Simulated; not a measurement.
The numbers below are computed, except where a source is named.
The iodine ion I4+, configuration [Kr] 4d10 5s2 5p1.

Code: a radial shooting solver on a logarithmic mesh with Libxc functionals. Model: Dirac Kohn-Sham, PBE, spin-unpolarised, spherical densities, finite nucleus; open shells fill j = l - 1/2 first; Fermi nuclear charge, rms radius 4.75 fm.

Energy parts (eV):
part                       energy
total                 -193613.375
kinetic                205215.841
electron-nucleus      -468340.046
Hartree                 74415.054
exchange-correlation    -4904.223

Orbitals (lengths in bohr, moments of r in powers of bohr):
orbital  occ.  eigenvalue (eV)      <r>
1s1/2       2        -33004.20  0.02722
2s1/2       2        -5136.085   0.1167
2p1/2       2        -4821.895  0.09846
2p3/2       4        -4523.145   0.1041
3s1/2       2        -1072.838   0.3137
3p1/2       2        -942.8994   0.3040
3p3/2       4        -886.6702   0.3155
3d3/2       4        -657.7146   0.2864
3d5/2       6        -645.8901   0.2901
4s1/2       2        -225.3007   0.7393
4p1/2       2        -179.9145   0.7716
4p3/2       4        -168.9360   0.7994
4d3/2       4         -95.8340   0.9062
4d5/2       6         -94.0963   0.9169
5s1/2       2         -57.3451    1.786
5p1/2       1         -45.6565    1.992
5p3/2       0         -44.0461    2.055
5d3/2       0         -27.8846    2.666
5d5/2       0         -27.6802    2.686
6s1/2       0         -24.5489    3.602
4f5/2       0         -23.3449    1.942
4f7/2       0         -23.2835    1.953

The highest occupied level is 5p1/2 at -45.657 eV. Summed over all electrons, <r^2> = 28.80 bohr^2, which gives a Langevin (diamagnetic) susceptibility term of -22.8 x 10^-6 cm^3/mol. For comparison, the ionisation energy in NIST's Atomic Spectra Database is 51.52 eV (measured). In exact Kohn-Sham theory the highest level is minus the ionisation energy, but local and semilocal functionals leave it too shallow, through self-interaction and a potential that decays too fast; potentials with the right tail come closer.

Beside tabulated values, note that spin-unpolarised runs miss the spin-polarisation part of the exchange energy of open shells.

Cost: the calculation behind this took 0.15 s of wall time on one thread (processor not recorded).
